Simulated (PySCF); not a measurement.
Isomers of C3H8Si. Isolated molecules, 0 K electronic values unless said otherwise. One relaxed conformer stands for each flexible species; it need not be the lowest. Strings in code marks are SMILES.

Calculation: ωB97X-D3(BJ)/def2-TZVP // PBE0-D3(BJ)/def2-TZVP run with PySCF 2.14.0. All candidates: neutral, multiplicity 1. Excitations are Tamm–Dancoff values on a coarser integration grid. The basis has no diffuse functions, so Rydberg states are missing or too high.

```yaml
dipole_moment: 2.21 D
S1 excitation (TDA): 5.94 eV
brightest of the four lowest singlets (TDA): 5.94 eV
```

Question: Name which member has these values.
A. `C=[Si](C)C`
B. `C/C=[SiH]\C`
C. `C1C[SiH2]C1`
D. `C/C=C\[SiH3]`

Answer: A, `C=[Si](C)C`. The others give `C1C[SiH2]C1`: 0.50 D, 7.35 eV, 8.07 eV; `C/C=[SiH]\C`: 1.41 D, 5.50 eV, 5.50 eV; `C/C=C\[SiH3]`: 1.25 D, 6.97 eV, 7.18 eV
